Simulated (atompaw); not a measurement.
**Pseudopotential generation for Mo: PAW (atompaw), PBE, scalar-relativistic.**

The input file (atompaw 4.2.0.5):

```
Mo 42
GGA-PBE scalarrelativistic loggrid 1500 logderivrange -2 5 176
5 5 4 0 0 0
5 0 1
5 1 0
4 2 5
0 0 0
c
c
c
c
v
c
c
c
v
c
v
2
3.00 2.65 2.65 2.35
y
3.25
n
y
3.85
n
y
0.55
n
bloechl besselshape
3 0 vpsmatchnc
PWSCFOUT
UPFDX 0.0125d0 UPFXMIN -7.d0 UPFZMESH 42.d0
END
```

Command:

```bash
atompaw < Mo.input > Mo.log
```

Resulting log (summary file):

```
Completed calculations for Mo (AE)

 Exchange-correlation type: GGA, Perdew-Burke-Ernzerhof

 Radial integration grid is logarithmic
 r0 =   2.0453037E-04 h =   8.5902757E-03   n =      1500 rmax =   8.0000000E+01

 Scalar relativistic calculation

 AEatom converged in  34 iterations
   nz     =  42.00
   delta  =       1.449214460970E-16

 All Electron Orbital energies:
  n  l      occupancy      energy
  1  0      2.0000000E+00 -1.4569408E+03
  2  0      2.0000000E+00 -2.0576913E+02
  3  0      2.0000000E+00 -3.5024544E+01
  4  0      2.0000000E+00 -4.7294282E+00
  5  0      1.0000000E+00 -3.0036369E-01
  2  1      6.0000000E+00 -1.8395012E+02
  3  1      6.0000000E+00 -2.7873950E+01
  4  1      6.0000000E+00 -2.8286402E+00
  5  1      0.0000000E+00 -7.6682880E-02
  3  2      1.0000000E+01 -1.6241659E+01
  4  2      5.0000000E+00 -2.7584139E-01

 Total energy
   Total                    :    -8097.23876949953956

 ---
 Completed calculations for Mo (SC)

 Exchange-correlation type: GGA, Perdew-Burke-Ernzerhof

 Radial integration grid is logarithmic
 r0 =   2.0453037E-04 h =   8.5902757E-03   n =      1500 rmax =   8.0000000E+01

 Scalar relativistic calculation

 SCatom converged in   1 iterations
   nz     =  42.00
   delta  =       5.882247503224E-17

 Valence Electron Orbital energies:
  n  l      occupancy      energy
   5  0      1.0000000E+00 -3.0036369E-01
   5  1      0.0000000E+00 -7.6682880E-02
   4  2      5.0000000E+00 -2.7584139E-01

 Total energy
   Total                    :    -8097.23876949892656
   Valence                  :     -256.22273178365077

 PAW parameters:
       lmax =            2
         rc =    3.0055958373128777
        irc =         1118
   rc_shape =    2.6649979122347718
    rc_vloc =    2.6649979122347718
    rc_core =    2.3629943488496887
   Vloc: VPS match (norm-conservation) with l= 3;e=   0.0000E+00
   Projector type: Bloechl + Gram-Schmidt ortho.
   Bessel compensation charge shape zeroed at   2.6650E+00

 Number of basis functions     6
 No.   n  nodes  l      Energy         Cp coeff         Occ
  1    5    4    0   -0.3003637E+00 -0.1275550E+02  0.1000000E+01
  2  999    5    0    0.3250000E+01 -0.1745714E+02  0.0000000E+00
  3    5    3    1   -0.7668288E-01 -0.1069565E+02  0.0000000E+00
  4  999    4    1    0.3850000E+01 -0.1489484E+02  0.0000000E+00
  5    4    1    2   -0.2758414E+00 -0.7370977E+00  0.5000000E+01
  6  999    2    2    0.5500000E+00 -0.7978180E+00  0.0000000E+00

 Eigenvalues of overlap operator (in the basis of projectors):
    1        6.62704110E-02
    2        8.88547672E-02
    3        1.37875517E-01
    4        2.02062233E-01
    5        1.76159549E+00
    6        1.07741987E+01

 Orbital leakage outside PAW augmentation regions
   orb  is_core?  %out_of_sphere
   1 0    T           0.00
   2 0    T           0.00
   3 0    T           0.00
   4 0    T           0.04
   5 0    F          62.84
   2 1    T           0.00
   3 1    T           0.00
   4 1    T           0.29
   5 1    F          88.41
   3 2    T           0.00
   4 2    F          14.26

 Summary of PAW energies
   Total valence energy     :   -256.22273363148190
   Smooth energy            :      6.87547782230202
   One center               :   -263.09821145378390
   Smooth kinetic           :     20.13841270420708
   Vloc energy              :    -11.35315600566754
   Smooth exch-corr         :     -6.85252801105153
   One-center xc            :   -240.06302556267283
```

Note: ghost state, extra bound levels that the all-electron valence spectrum of the same l lacks: s at -165.4 eV. A true bound ghost makes a file unfit for plane-wave use.

The run took about 5.3 s on one core of a shared server CPU.
